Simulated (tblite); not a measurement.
C7H8 (charge -1 and doublet state).
Geometry (GFN2-xTB, Å), atoms numbered from 1 in this order:
```xyz
15
C7H8 angstrom
C     -1.466   -0.678    2.427
C     -0.814   -0.380    1.261
C     -1.469   -0.708   -0.058
C      0.452    0.224    1.205
C      1.122    0.536    0.051
C      1.743    0.826   -0.978
C      2.421    1.143   -2.099
H     -1.031   -0.458    3.390
H     -2.439   -1.146    2.435
H     -2.446   -1.171    0.089
H     -0.840   -1.388   -0.637
H     -1.596    0.197   -0.655
H      0.943    0.467    2.147
H      2.019    0.935   -3.082
H      3.397    1.610   -2.057
```

Level: GFN2-xTB in tblite, geometry and Hessian alike; calculated harmonic values, unscaled, isolated species. The method is semi-empirical: single wavenumbers can be off by several per cent or more. One conformer, not necessarily the lowest. Open shells enter through the occupations alone, without spin polarisation, and single modes of such species can be off by tens of per cent.

Harmonic wavenumbers (cm⁻¹): 55.1, 89.8, 98.4, 236.6, 242.9, 279.9, 293.6, 309.2, 387.5, 441.1, 455.5, 523.7, 540.7, 580.5, 694.2, 842.6, 920.9, 980.0, 996.4, 1034.5, 1038.5, 1258.5, 1340.8, 1395.9, 1402.4, 1446.5, 1493.5, 1508.0, 1520.8, 1584.5, 2210.5, 2937.8, 2957.0, 2975.2, 2985.0, 2991.1, 3004.4, 3044.6, 3059.2.

A = 8300, B = 1252, C = 1095 MHz; mass 92.063 u (most abundant isotopes); point group Cs, symmetry number 1; spin multiplicity 2.

**Question.** What is the zero-point energy?

**Answer.** ½Σν̃ = 25079 cm⁻¹ = 300.01 kJ/mol.

**Question.** Give the ideal-gas entropy at 400 K and 1 bar in the rigid-rotor, harmonic-oscillator model (classical rotation).

**Answer.** Translation 171.37, rotation 119.72, vibration 141.65, spin (R ln 2) 5.76: S = 438.5 J/(mol K).

**Question.** And Cp and H(400 K) − H(0)?

**Answer.** Cp = 172.09 J/(mol K), of which vibrations give 138.83 (their classical limit is 39 R = 324.3); H(400 K) − H(0) = 43.00 kJ/mol without the zero-point energy, 29.70 from vibrations.

**Question.** Which modes carry the vibrational entropy at 400 K?

**Answer.** 55.1 cm⁻¹: 21.79; 89.8 cm⁻¹: 17.75; 98.4 cm⁻¹: 16.99; 236.6 cm⁻¹: 9.90; 242.9 cm⁻¹: 9.70; 279.9 cm⁻¹: 8.60 J/(mol K); the other 33 give 56.92 together.

**Question.** Blend soft modes into free rotors: weight 1/[1 + (100 cm⁻¹/ν̃)⁴] for the oscillator and the rest for a rotor with moment μB/(μ + B), μ = h/(8π²ν), B = 10⁻⁴⁴ kg m². What vibrational entropy results?

**Answer.** 131.60 J/(mol K) in place of 141.65, which changes −T·S at 400 K by +4.02 kJ/mol.

**Question.** How do the functions run with temperature in this model?

**Answer.** 
```csv
T (K),S (J/(mol K)),Cp (J/(mol K)),H − H(0) (kJ/mol),G − H(0) (kJ/mol),ln q(vib)
50,237.6,50.6,2.00,-9.88,0.37
100,278.9,71.6,5.04,-22.85,1.32
298.15,392.2,143.7,26.88,-90.05,5.80
373.15,426.8,165.0,38.47,-120.78,7.51
500,479.5,195.8,61.43,-178.33,10.30
750,567.9,240.4,116.33,-309.63,15.44
1000,641.6,271.1,180.50,-461.08,20.09
```

q(vib) and H(0) count from the zero-point level.

Hindered rotation and anharmonicity are outside this model. Other conformers, if any are populated, would add a mixing term that is left out.

The GFN2-xTB harmonic vibrations run behind this (15 atoms in its input) took 0.44 s of wall time on one thread of Arm Neoverse V1, with a peak memory of 0.18 GiB. The host was shared with other jobs, which can slow a run.
